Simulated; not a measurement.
Basis sets compared for `CC(C)(C(=O)c1ccccc1)S(C)(=O)=O`. The state is a singlet with charge 0. Geometry PBE0-D4/def2-SVP. The program on 4 threads of AMD EPYC 7R43 on a shared host; times are rough, and most runs start from earlier orbitals.

Cartesian coordinates in Å:
```
C 1.210 -1.346 -2.006
C 0.442 -0.284 -1.226
C 1.205 1.038 -1.226
C 0.065 -0.837 0.166
O -0.178 -2.021 0.269
C 0.083 0.024 1.383
C -0.479 1.306 1.441
C -0.460 2.015 2.639
C 0.131 1.465 3.776
C 0.680 0.184 3.725
C 0.640 -0.541 2.539
S -1.126 0.075 -2.132
C -1.969 -1.483 -2.320
O -1.952 0.916 -1.261
O -0.754 0.552 -3.464
H 0.736 -2.331 -1.920
H 1.286 -1.050 -3.061
H 2.228 -1.430 -1.596
H 1.513 1.282 -2.252
H 0.611 1.874 -0.839
H 2.103 0.940 -0.599
H -0.984 1.713 0.564
H -0.918 3.005 2.686
H 0.155 2.033 4.709
H 1.133 -0.256 4.617
H 1.042 -1.555 2.489
H -2.945 -1.207 -2.741
H -1.413 -2.116 -3.021
H -2.082 -1.965 -1.342
```

Binding counts from free atoms (C triplet, O triplet, S triplet, H doublet) in the same basis, without a counterpoise term.

| level | functions | energy (Eh) | HOMO (eV) | LUMO (eV) | binding per atom (eV) | wall time |
| --- | --- | --- | --- | --- | --- | --- |
| PBE-D4/def2-SVP | 284 | -1049.8836 | -5.92 | -2.68 | 4.78 | 11 s |
| PBE0-D4/def2-SVP | 284 | -1049.9551 | -7.48 | -1.83 | 4.66 | 23 s |

Q: Estimate the rows for PBE-D4/def2-TZVP (with forces), PBE0-D4/def2-TZVP (with forces).

A: 
| level | functions | energy (Eh) | HOMO (eV) | LUMO (eV) | binding per atom (eV) | wall time |
| --- | --- | --- | --- | --- | --- | --- |
| PBE-D4/def2-TZVP (with forces) | 555 | -1050.7919 | -6.08 | -2.82 | 4.76 | 30 s |
| PBE0-D4/def2-TZVP (with forces) | 555 | -1050.8560 | -7.52 | -1.91 | 4.65 | 70 s |
